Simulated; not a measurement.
A set of 12 reactions (isomerisation), with CCSD(T)/CBS values in kJ/mol:

```csv
reaction,ΔE
`OC1C[SiH2][SiH2]1` → `C1C[SiH2][SiH2]O1`,-160.2
`C=CNCF` → `NC/C=C\F`,17.5
`[SnH3][SiH]1CO1` → `O[SiH]1[CH2][SnH2]1`,-105.3
`C=C=COC` → `CC1(O)C=C1`,13.0
`C[N]1[CH2][GeH2]1` → `C/N=[CH]\[GeH3]`,-46.4
`O/C=N/[SiH3]` → `O[SiH]1CN1`,-45.1
`C#[C][GeH2][SiH3]` → `[SiH3]C#[C][GeH3]`,-18.5
`C=C=C([SiH3])CCl` → `C=C1[SiH2]CC1Cl`,-62.1
`O[SiH]([SiH3])CCl` → `[SiH3]CO[SiH2]Cl`,-67.9
`C#CC(C)C` → `C=C=C(C)C`,-8.8
`FC[NH][AlH2]` → `C[NH][AlH][F]`,-238.3
`C#[C][GeH2][SiH3]` → `C1=[CH][GeH2][SiH2]1`,-69.3
```

Program: an electronic-structure code. Geometries: PBE0-D4/def2-TZVP. ΔE: electronic, gas phase. CCSD(T)/CBS is the MP2 limit (def2-TZVPP, def2-QZVPP) plus CCSD(T) − MP2 in def2-TZVPP, frozen cores. Double bonds are as drawn, so ΔE can hold a change between cis and trans. Functionals use def2-TZVPP. B3LYP here is the variant with VWN-RPA as its local correlation; programs differ in this. Elements past krypton have def2 core potentials. For Ge, Sn outer-core shells are correlated without core-valence functions, which leaves a few kJ/mol of doubt a bond. Scalar relativity is left out up to krypton. Each species was taken in one conformer, which may not be the lowest.

Problem. Give the mean, mean absolute and largest difference (level minus CCSD(T)/CBS, kJ/mol) for: PBE-D4, B3LYP-D4, ωB97X-V, B2PLYP, B3LYP, HF/def2-TZVPP, MP2/def2-TZVPP, CCSD/def2-TZVPP, CCSD(T)/def2-TZVPP, HF/def2-QZVPP, MP2/def2-QZVPP, SCS-MP2/def2-QZVPP, HF/CBS(def2), CCSD/CBS(def2). (Estimate.)

Solution. Computed: 
```json
{"level": "PBE-D4", "mean": "4.7", "mean absolute": "12.4", "largest": "-26.1"}
{"level": "B3LYP-D4", "mean": "4.3", "mean absolute": "11.6", "largest": "24.9"}
{"level": "ωB97X-V", "mean": "1.2", "mean absolute": "6.8", "largest": "20.6"}
{"level": "B2PLYP", "mean": "3.0", "mean absolute": "8.5", "largest": "15.2"}
{"level": "B3LYP", "mean": "5.1", "mean absolute": "13.1", "largest": "26.8"}
{"level": "HF/def2-TZVPP", "mean": "3.3", "mean absolute": "19.9", "largest": "-38.2"}
{"level": "MP2/def2-TZVPP", "mean": "-1.4", "mean absolute": "5.8", "largest": "-11.4"}
{"level": "CCSD/def2-TZVPP", "mean": "1.4", "mean absolute": "5.1", "largest": "-10.4"}
{"level": "CCSD(T)/def2-TZVPP", "mean": "2.0", "mean absolute": "4.1", "largest": "9.3"}
{"level": "HF/def2-QZVPP", "mean": "2.6", "mean absolute": "19.8", "largest": "-37.5"}
{"level": "MP2/def2-QZVPP", "mean": "-2.7", "mean absolute": "7.6", "largest": "-15.0"}
{"level": "SCS-MP2/def2-QZVPP", "mean": "-0.4", "mean absolute": "5.1", "largest": "11.4"}
{"level": "HF/CBS(def2)", "mean": "2.6", "mean absolute": "19.7", "largest": "-37.4"}
{"level": "CCSD/CBS(def2)", "mean": "-0.6", "mean absolute": "1.7", "largest": "-3.3"}
```

The largest T1 diagnostic in the set is 0.015, for `[SnH3][SiH]1CO1` (customary mark 0.02).

CCSD(T)/CBS is a level of theory with its own doubt, and the functionals carry their triple-zeta basis error, so these figures describe this set and don't rank the functionals.

Wall times of runs on species here (9 to 13 atoms): PBE-D4/def2-TZVPP single point (23 runs), 0.8 to 5 s each on 2 to 4 threads, plus one NVIDIA H100 GPU for 2 of the runs; PBE0-D4/def2-TZVPP single point (23 runs), 0.9 to 6 s each on 2 to 4 threads, plus one NVIDIA H100 GPU for 2 of the runs; wB97X-V/def2-TZVPP single point (23 runs), 2.2 to 14 s each on 2 to 4 threads, plus one NVIDIA H100 GPU for 2 of the runs; MP2/def2-QZVPP single point (23 runs), 3.9 to 43 s each on 2 to 4 threads, plus one NVIDIA H100 GPU for 2 of the runs; PBE0-D4/def2-TZVP vibrational analysis (12 runs), 43 s to 5.2 min each on 2 to 4 threads; CCSD(T)/def2-TZVPP single point (23 runs), 6 s to 5.1 min each on 2 to 4 threads, plus one NVIDIA H100 GPU for 2 of the runs. They ran on various AMD EPYC, Arm Neoverse and Intel Xeon processors (where recorded). Some hosts and some GPUs were shared with other jobs. The program was a development build.
